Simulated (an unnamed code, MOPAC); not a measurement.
Si10Sn4H20 nanodot, form with Sn on one chosen set of sites, neutral singlet in the gas phase. In the def2 sets core potentials replace the inner electrons of Sn.

Cartesian coordinates (Å):
```xyz
34

Sn    -2.1754     0.7365     0.7419
Si    -0.7080    -0.7080     2.3135
Si    -0.5999     2.1808    -0.7306
Sn     0.7365    -2.1754     0.7419
Si     0.8081     0.8081    -2.0256
Si     2.1808    -0.5999    -0.7306
Si    -3.5807    -0.8373    -0.7668
Si    -2.1797    -2.1797    -2.0995
Si    -0.8373    -3.5807    -0.7668
Sn    -0.6669    -0.6668    -3.5679
Si     0.6453     0.6453     3.6763
Si     0.6679     3.6106     0.6403
Sn     2.1455     2.1455     2.1852
Si     3.6106     0.6678     0.6403
H     -3.2115     1.7894     1.6570
H     -1.5963    -1.5963     3.1559
H     -1.4520     2.9868    -1.6859
H      1.7894    -3.2115     1.6570
H      1.6935     1.6935    -2.8752
H      2.9867    -1.4520    -1.6859
H     -4.4664    -0.0054    -1.6617
H     -4.4692    -1.7015     0.0948
H     -3.0383    -3.0383    -3.0022
H     -0.0054    -4.4664    -1.6617
H     -1.7016    -4.4692     0.0948
H      0.3294    -1.6543    -4.5867
H     -1.6543     0.3295    -4.5867
H     -0.2103     1.5157     4.5644
H      1.5157    -0.2104     4.5644
H     -0.2441     4.4903     1.4598
H      1.5483     4.5020    -0.2015
H      3.1471     3.1470     3.1895
H      4.4903    -0.2441     1.4598
H      4.5021     1.5483    -0.2015
```
Charge 0, spin multiplicity 1.

All levels are single points at this geometry (PBE-D3(BJ)/def2-SVP); Pople sets use spherical d functions. Orbital energies aren't observables, and empty levels follow the basis.

```tsv
level	HOMO (eV)	LUMO (eV)	gap (eV)	dipole (D)	vertical IE, Delta-SCF (eV)
PBE-D3(BJ)/def2-SVP in the unnamed code	-6.17	-1.88	4.29	0.14	7.76
PBE0-D3(BJ)/def2-SVP in the unnamed code	-7.13	-1.21	5.92	0.15	8.23
AM1 in MOPAC	-11.11	-3.45	7.66	1.00	–
PM3 in MOPAC	-8.33	-1.69	6.64	0.67	–
PM6 in MOPAC	-8.60	-1.73	6.87	0.66	–
PM7 in MOPAC	-9.17	-0.52	8.65	0.84	–
```

The unnamed code is a program for electronic structure.
